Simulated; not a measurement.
Reactions of C2H6O2Sn, SMILES `C[O][Sn][O]C`.

Computed with an electronic-structure code on PBE0-D4/def2-TZVP structures; ΔE is electronic, products minus reactants. CBS: MP2 limit from def2 TZ/QZ plus the TZ coupled-cluster correction, frozen cores. This one scheme is used for every species. DFT in def2-TZVPP. Elements past krypton have def2 core potentials. For In, Sn outer-core shells are correlated without core-valence functions, which leaves a few kJ/mol of doubt a bond. Each species was taken in one conformer, which may not be the lowest.

```
                                                                     reaction  ωB97M-V (kJ/mol)  MP2/CBS(def2) (kJ/mol)  CCSD/CBS(def2) (kJ/mol)
                 `C[O][Sn][O]C` + `N=C(F)Cl` → `C/N=C(/F)Cl` + `C[O][Sn][OH]`               -42                     -49                      -43
               `C[O][Sn][O]C` + `O[SiH](S)S` → `CS[SiH](O)S` + `C[O][Sn][OH]`               -53                     -61                      -53
`C[O][Sn][O]C` + `[OH][In]([OH])[OH]` → `C[O][In]([OH])[OH]` + `C[O][Sn][OH]`                 1                       2                        1
                               `C[O][Sn][O]C` + CH₄ → `C[O][Sn][CH3]` + CH₃OH               102                     108                      102
   `C[O][Sn][O]C` + `[SiH3]N[SiH2]Cl` → `CN([SiH3])[SiH2]Cl` + `C[O][Sn][OH]`               -25                     -29                      -23
```

**Question.** Give the CCSD(T)/CBS values in the same order. (Estimate.)

**Answer.** The program gave: -44, -55, 1, 103, -25 kJ/mol.

Largest T1 diagnostic: 0.017, for `[OH][In]([OH])[OH]`.

Wall-clock times of runs on species here (5 to 13 atoms): PBE0-D4/def2-TZVPP single point (13 runs), 0.25 to 5.5 s each on 2 to 4 threads; PBE0-D4/def2-TZVP vibrational analysis (10 runs), 1.7 s to 4.6 min each on 2 to 4 threads, plus one NVIDIA H100 GPU for one of the runs. They ran on various AMD EPYC and Arm Neoverse processors (where recorded). Some hosts and some GPUs were shared, so the times are rough. The program was a development build.
